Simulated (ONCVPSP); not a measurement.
# Logarithmic derivatives: O (Z = 8), ONCV

* Element: O
* Generator: ONCVPSP 4.0.1
* Type: optimised norm-conserving Vanderbilt (ONCV)
* Functional: PBE
* Relativity: fully relativistic
* Frozen core: [He]
* Valence charge: 6
* Reference configuration: 2s2 2p4
* Partial waves: 2s: rc 0.95 bohr, ncon 3, nbas 7, qcut 5.9 1/bohr, 2 projectors, debl 1.5 Ha; 2p: rc 1.25 bohr, ncon 4, nbas 9, qcut 14 1/bohr, 2 projectors, debl 1.9 Ha; d scattering state at 0.42 Ha: rc 0.90 bohr, ncon 3, nbas 7, qcut 7.8 1/bohr, 2 projectors, debl 0.6 Ha
* Local potential: polynomial inside 0.65 bohr (lpopt 3, dvloc0 6 Ha)
* Core correction: Teter function, fcfact 3, rcfact 1.6

Open shells are filled in proportion to 2j + 1.

The phase is arctan(r·R′/R) of the radial function R(r), unwrapped; energies in Ha, scanned from -2 to 5 Ha. A pole is an energy at which the radial function vanishes at the test radius. The pseudo phase is shifted by a multiple of π to meet the all-electron one at the reference energy, and phase errors are pseudo minus all-electron; the curves can meet again beyond the range given. Levels narrower than the energy grid can be missing from the lists of poles.

```
channel  radius (bohr)  reference energy (Ha)  poles, all-electron  poles, pseudo  unbroken range about the reference energy with phases within 0.05 rad  phase error 1 Ha above the reference energy (rad)
      s           0.96                  -0.88                 4.26           4.26                                                        the whole range                                             +0.000
   p3/2           1.27                  -0.33                 1.10           1.10                                                        the whole range                                             +0.000
   p1/2           1.27                  -0.33                 1.10           1.10                                                        the whole range                                             +0.000
   d5/2           0.91                   0.42                 none           none                                                        the whole range                                             -0.000
   d3/2           0.91                   0.42                 none           none                                                        the whole range                                             -0.000
```

Phases in the s channel:

```
E (Ha)  all-electron  pseudo
 -1.98        -0.376  -0.376
 -1.62        -0.575  -0.575
 -1.26        -0.747  -0.747
 -0.90        -0.889  -0.889
 -0.54        -1.005  -1.005
 -0.18        -1.099  -1.099
  0.18        -1.176  -1.176
  0.54        -1.240  -1.240
  0.90        -1.294  -1.294
  1.26        -1.340  -1.340
  1.62        -1.380  -1.379
  1.98        -1.414  -1.414
  2.34        -1.445  -1.445
  2.70        -1.473  -1.473
  3.06        -1.498  -1.498
  3.42        -1.522  -1.522
  3.78        -1.544  -1.544
  4.14        -1.564  -1.564
  4.50        -1.584  -1.584
  4.86        -1.603  -1.603
```

The ONCVPSP run behind this took 7 s on one thread (processor not recorded).
